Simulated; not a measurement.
Dipole-allowed excitations along the series with 68 electrons in [Xe] 4f14. Calculated with a radial shooting solver on a logarithmic mesh with Libxc functionals: scalar-relativistic Kohn-Sham, exchange-only LDA, spin-polarised, spherical densities, finite nucleus; Fermi nuclear charge, rms radius of each element as measured or else 0.836 A^(1/3) + 0.57 fm. Time-dependent linear response with the Hartree and adiabatic exchange-only LDA kernel, continuum included through the Sternheimer equations, no spin-orbit coupling, so fine structure and intercombination lines are absent. Lines are the poles of the dipole polarisability below minus the highest occupied eigenvalue, found on a grid refined at the orbital gaps; the lowest seven at most are given, and weak or close lines can be missed. The first line takes the name of the lowest orbital gap if no other gap lies below it; otherwise a line is named after a gap within 0.6 % of it, if that gap stands alone.

species  -e(HOMO) (eV)  lowest orbital gap (eV)  first line (eV)     f  static alpha (bohr^3)
At17+           434.56             5p-5d 91.345   107.81 (5p-5d)  5.33                 0.4504
Rn18+           471.42             5p-5d 95.888   113.01 (5p-5d)  5.34                 0.4071
Fr19+           509.54             5p-5d 100.50   118.27 (5p-5d)  5.34                 0.3692

Time and hardware: 3 timed runs behind this needed 11 to 14 s of wall time each, on one thread (processor not recorded).
